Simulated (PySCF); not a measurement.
# Spin states of BAt⁺

Unrestricted PBE0; PySCF, scalar-relativistic core potentials, basis sets B def2-SVP, At def2-SVP with ECP60. Outer shells of the fragments: B+ 2s2; At 5d10 6s2 6p5.

Followed along the bond (rough minima from three points):

| 2Ms+1 | unpaired | ⟨S²⟩ at the start | R at minimum (Å) | Te (eV) |
| --- | --- | --- | --- | --- |
| 2 | σ ↑ | 0.77 | 2.06 | 0.00 |
| 4 | σ ↑, π ↑↑ | 3.76 | 2.30 | 2.89 |
| 2 | π ↑ | 0.75 | none in the scan | ≤ 1.32 |

Solutions found at the starting distance of 2.340 Å, counted from the lowest of them; the search is not exhaustive and high or unbound solutions are not listed, so other states can lie among these:

| 2Ms+1 | unpaired | term | E (eV) | ⟨S²⟩ | ⟨Lz²⟩ | μ (D) |
| --- | --- | --- | --- | --- | --- | --- |
| 2 | σ ↑ | ²Σ⁺ | 0.00 | 0.77 | 0.00 | -4.18 |
| 2 | π ↑ | ²Π | 0.91 | 0.75 | 1.01 | -1.93 |
| 4 | σ ↑, π ↑↑ | mixed | 2.35 | 3.76 | 2.00 | -1.76 |
| 4 | σ ↑, π ↑↑ | mixed | 2.54 | 3.76 | 2.00 | -1.90 |
| 2 | σ ↑, π ↑↓ | mixed | 2.66 | 1.75 | 2.00 | -1.94 |
| 2 | π ↑ | ²Π | 3.16 | 0.86 | 1.01 | -4.62 |
| 2 | σ ↑, π ↑↓ | mixed | 3.35 | 1.77 | 2.01 | -1.23 |
| 4 | σ ↑↑, π ↑ | ⁴Π | 4.89 | 3.75 | 1.01 | -3.90 |
| 4 | π ↑↑↑ | ⁴Π | 5.40 | 3.76 | 1.00 | 1.95 |
| 4 | σ ↑↑, π ↑ | ⁴Π | 5.64 | 3.79 | 1.00 | -2.92 |

A term symbol is given only where ⟨S²⟩ and ⟨Lz²⟩ are close to those of a pure state; real π, δ and φ orbitals otherwise mix terms. A positive dipole points towards At; it is taken about the centre of mass and depends on that origin.

Spin–orbit coupling is left out, which matters for elements this heavy, above all for dissociation energies. Counting both spins, an empty level lies below a filled one in some of these solutions, because spin and occupation are held.

The PySCF run behind this (2 atoms in its input) needed 7.2 s of wall time on one thread of Arm Neoverse V1. The host was shared with other jobs.
